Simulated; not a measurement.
All-electron atom: Og I in [Rn] 5f14 6d10 7s1.75 7p6 7d0.25 (fractional occupations, a model configuration).

All-electron calculation, scalar-relativistic Kohn-Sham, PBE, spin-unpolarised, spherical densities, point nucleus. Program: a radial shooting solver on a logarithmic mesh with Libxc functionals.

Energy parts (eV):
part                       energy
total                 -1482823.41
kinetic                2154850.04
electron-nucleus      -4129605.13
Hartree                 512651.67
exchange-correlation    -20719.99

Orbitals (lengths in bohr, moments of r in powers of bohr):
orbital  occ.  eigenvalue (eV)      <r^4>
1s          2        -226067.7  4.150e-08
2s          2        -47423.07  4.842e-06
2p          6        -33522.10  7.056e-06
3s          2        -12871.98  0.0001772
3p          6        -9204.547  0.0003036
3d         10        -7338.238  0.0002507
4s          2        -3793.217   0.003300
4p          6        -2615.235   0.006027
4d         10        -1907.231   0.007378
4f         14        -1280.331   0.006480
5s          2        -1052.930    0.04582
5p          6        -657.0311    0.09187
5d         10        -393.5162     0.1518
6s          2        -228.7237     0.6824
5f         14        -156.7804     0.2942
6p          6        -113.9782      1.755
6d         10         -38.1190      5.555
7s       1.75         -30.6157      17.50
7p          6          -8.7138      100.2
7d       0.25          -0.2753     319700

The highest occupied level is 7d at -0.275 eV. Summed over all electrons, <r^2> = 211.3 bohr^2, which gives a Langevin (diamagnetic) susceptibility term of -167 x 10^-6 cm^3/mol. The density falls to 0.001 e/bohr^3 at r = 4.71 bohr.

Timing: the run behind this took 0.41 s on one thread (processor not recorded).
